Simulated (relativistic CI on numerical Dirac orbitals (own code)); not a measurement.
A reference radial Dirac CI calculation of Mt46+ gave the lowest total energy -42630.95476 Ha in 21 SCF steps, from this input:

```
atom Mt  Z=109  charge=46  electrons=63
nucleus A=277  rms_radius_fm=6.0196
hamiltonian dirac-coulomb  breit=on  qed=on  c_scale=1
orbitals kli  potential=per-configuration
slater_scale 1
correlation none
mixing on
grid step=0.0125 r_max=4.3
scf mixing=0.4 start=green max_iterations=150 tolerance=2e-08 node_fill=0.05
configurations
  [Kr] 4d10 4f14 5s2 5p
  [Kr] 4d10 4f14 5s 5p2
end
```

One setting was then changed (and the iteration limit cut to 99), and the output read:

```
error: configuration [Kr] 4d10 4f14 5s2 5p has 63 electrons, the ion has 61
end: refused
```

Which setting was changed?
A. Slater scale
B. grid step
C. end of the grid
D. charge

D. The charge 48. This setting is bad on purpose; its numbers may not be properties of the ion.
